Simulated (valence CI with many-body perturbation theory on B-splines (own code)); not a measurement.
Results of a calculation; reference values are marked as such.
From CI to CI+MBPT in Mt XCVI

Level of theory: relativistic CI+MBPT: four valence electrons over a frozen Dirac-Fock core [Ne], a basis of 11 s, 11 p, 9 d, 7 f, 5 g, 2 h, 1 i functions for each j, with the one-electron correlation potential Σ1, the two-electron term Σ2, the three-electron term Σ3, Breit, model QED; selected CI, second order for the rest (own B-spline code, finite nucleus).

No measured spectrum was set against this ion. As an estimate, large intervals hold to a few tenths of a per cent, small ones and those within an open d or f shell to about a per cent.

Each rung adds one term. CI alone is the Dirac-Coulomb CI over the frozen core; QED comes last and gives the full result, which names the levels. Energies are above (3s^2 3p1/2^2) J=0 on the same rung, in Ry.

Levels are named by their leading jj configuration (3d3/2^4 stands for four electrons in 3d with j = 3/2), which in mixed levels can hold well under half, so a name can repeat and another be missing. Letters in brackets count levels of one name in rising energy.

```tsv
Level	CI alone	+ Σ1	+ Σ2	+ Σ3	+ Breit	Full
(3s^2 3p1/2 3p3/2) J=1	189.73	189.78	189.81	189.81	187.65	187.64
(3s^2 3p1/2 3p3/2) J=2	190.80	190.85	190.88	190.88	188.59	188.57
(3s 3p1/2^2 3p3/2) J=2	213.45	213.47	213.49	213.50	212.60	211.35
(3s 3p1/2^2 3p3/2) J=1	215.97	215.99	215.99	215.99	214.80	213.81
(3s^2 3p1/2 3d3/2) J=2	216.85	216.87	216.88	216.87	214.59	214.12
(3s^2 3p1/2 3d3/2) J=1	223.36	223.38	223.32	223.30	221.58	220.85
(3s 3p1/2^2 3d3/2) J=1	240.92	240.91	240.90	240.89	240.20	238.49
(3s 3p1/2^2 3d3/2) J=2	242.03	242.02	242.01	241.99	241.18	239.47
(3s^2 3p1/2 3d5/2) J=2	255.15	255.20	255.19	255.17	252.36	252.00
(3s^2 3p1/2 3d5/2) J=3	255.71	255.76	255.76	255.74	252.71	252.35
(3s 3p1/2^2 3d5/2) J=3	279.00	279.01	278.99	278.97	277.44	275.81
(3s 3p1/2^2 3d5/2) J=2	280.77	280.78	280.75	280.73	279.31	277.68
(3s^2 3p3/2^2) J=2	381.61	381.71	381.78	381.77	377.49	377.44
(3s^2 3p3/2^2) J=0	383.90	384.00	384.07	384.06	379.94	379.89
(3s 3p1/2 3p3/2^2) J=2 [a]	401.57	401.63	401.71	401.71	398.71	397.46
(3s 3p1/2 3p3/2^2) J=3	404.27	404.34	404.39	404.40	401.15	399.88
(3s 3p1/2 3p3/2^2) J=0	404.71	404.78	404.85	404.85	401.79	400.69
(3s 3p1/2 3p3/2^2) J=2 [b]	406.53	406.59	406.63	406.63	403.07	402.12
(3s 3p1/2 3p3/2^2) J=1 [a]	406.86	406.92	406.97	406.96	403.57	402.57
```

(1) How does the ionisation energy move along the ladder, and which term matters most?

Results:

(1) CI alone 17968, + Σ1 17970, + Σ2 17970, + Σ3 17970, + Breit 17922, + QED 17916 eV. The largest step is Breit, -48 eV. NIST lists 17900 ± 400 eV (theoretical).

The run behind this needed 3.5 min of wall time on one thread of Arm Neoverse V1. The host was shared with other jobs, which can slow a run.
